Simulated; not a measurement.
Several settings on one geometry of [Mn(bdt)3]2- (C₁₈H₁₂MnS₆²⁻) (that of the charge -2 quartet, PBE-D4/def2-SVP). The program on 2 threads of AMD EPYC 7R13 on a shared host and a share (18 GiB) of an NVIDIA H100 80GB HBM3; times are rough.

```xyz
37

Mn    0.044   -0.013    0.030
S     1.486   -0.668    1.741
C     3.102   -0.273    1.178
C     4.232   -0.532    1.989
C     5.536   -0.255    1.546
C     5.733    0.292    0.265
C     4.623    0.558   -0.554
C     3.302    0.287   -0.125
S     1.932    0.665   -1.156
H     4.065   -0.962    2.990
H     6.397   -0.467    2.203
H     6.751    0.514   -0.101
H     4.764    0.988   -1.560
S    -0.309    1.959    1.219
C    -1.342    2.949    0.198
C    -1.777    4.223    0.631
C    -2.580    5.044   -0.180
C    -2.964    4.595   -1.457
C    -2.541    3.332   -1.904
C    -1.734    2.492   -1.101
S    -1.247    0.904   -1.675
H    -1.469    4.563    1.634
H    -2.904    6.032    0.188
H    -3.593    5.227   -2.108
H    -2.837    2.968   -2.902
S    -1.703   -0.953    1.254
C    -2.002   -2.520    0.520
C    -3.036   -3.356    1.004
C    -3.313   -4.602    0.416
C    -2.548   -5.037   -0.682
C    -1.517   -4.220   -1.176
C    -1.224   -2.964   -0.597
S     0.095   -1.980   -1.213
H    -3.631   -3.002    1.863
H    -4.127   -5.230    0.817
H    -2.754   -6.011   -1.158
H    -0.911   -4.549   -2.036
```

Totals from different functionals, basis sets or treatments of relativity can't be compared as stabilities.

A multiply charged anion in the gas phase is held together partly by the finite basis.

Scalar relativity in a set contracted without it gives distorted totals.

The spins typed aren't always the lowest for that charge.

Task: Give the basis size and estimate the energy, ⟨S²⟩ and time of these runs.

```tsv
run	method	charge	state	further keys
1	RKS rPW86-PBE/def2-mTZVPP	-3	singlet	fitting: {mean_field: def2-universal-jkfit}; point_charges: [{charge: -1.00, position_ang: [10.414, -0.612, 0.778]}]; scf: {omitted_lower_state_checks: [starts]}; forces asked
2	UHF/def2-SVPD	-2	quartet	fitting: {mean_field: def2-universal-jkfit}; point_charges: [{charge: -1.00, position_ang: [10.380, 0.561, 0.148]}]; pseudopotentials: {relativity: scalar}; scf: {lower_state_search: off}
3	RKS PBE0/pcseg-2	-3	singlet	fitting: {mean_field: def2-universal-jkfit}; scf: {lower_state_search: full}
```

Result: 
```csv
run,functions,energy (Eh),⟨S²⟩,wall time
1,597,-4237.8377,–,13 s
2,652,-4234.5066,6.48,21 s
3,968,-4231.8211,–,69 s
```

The highest occupied level of an anion often lies above zero with these methods, and sets without diffuse functions describe the outer electron poorly. This restricted singlet of an open-shell metal wasn't tested against broken symmetry or higher spin. At UHF/def2-SVPD the charge -2 quartet is spin-contaminated (final ⟨S²⟩ up to 6.48, 3.75 for a pure state).
